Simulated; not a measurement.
Question: All-electron calculation, scalar-relativistic Kohn-Sham, LDA (Slater exchange, Perdew-Wang correlation), spin-polarised, spherical densities, finite nucleus; open shells are filled with parallel spins first (spin-orbit coupling, left out, can overturn this in heavy ions); Fermi nuclear charge, rms radius of each element as measured or else 0.836 A^(1/3) + 0.57 fm. Program: a radial shooting solver on a logarithmic mesh with Libxc functionals. Response by self-consistent Sternheimer equations with the Hartree and adiabatic LDA kernel, the relativistic mass of each level held fixed and spin-orbit coupling left out. For heavy and open-shell atoms this level of theory can miss by tens of per cent. Rank W+, Ra, At3+, Np3+, Ba3+, Re+, H (NIST ground configurations) by static dipole polarisability, largest first.

Answer: Ra 218.4, W+ 33.44, Re+ 29.07, At3+ 11.05, Np3+ 10.49, Ba3+ 8.263, H 6.060 bohr^3.

Time and hardware: 7 timed runs behind this needed 0.08 to 2.2 s of wall time each (median 1.9 s), on one thread (processor not recorded).
